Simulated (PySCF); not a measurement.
Removal energies of Ac⁵³⁺ from EOM-IP-GCCSD

Reference: closed-shell Ac⁵³⁺, [Kr]; one electron is removed. Calculated with PySCF 2.14, two-component X2C-1e with screened spin-orbit coupling, an uncontracted even-tempered set (18 s from 3.6 bohr⁻², ratio 2.6; 16 p from 4.6 bohr⁻², ratio 2.6; 11 d from 4.6 bohr⁻², ratio 2.6; 5 f from 4.7 bohr⁻², ratio 2.8); frozen [Ar] 3d10; the 114 highest virtual spinors dropped; of the others 74 kept and the rest restored at second order. No Breit or QED terms. Binding energies in eV.

```tsv
level	Koopmans	second order	EOM-CCSD
4p1/2	3520.2	3520.2	3520.1
4p3/2	3264.2	3265.3	3265.4
```

For comparison, the ionisation energy of Ac⁵³⁺ is 3264 ± 5 eV (theoretical estimate listed by NIST; NIST Atomic Spectra Database, ionization energies).

Cost: the PySCF run behind this took 2.2 s of wall time on one thread of Arm Neoverse V2. The host was shared, so the time is rough. Work shared with other runs, such as the integrals, isn't counted.
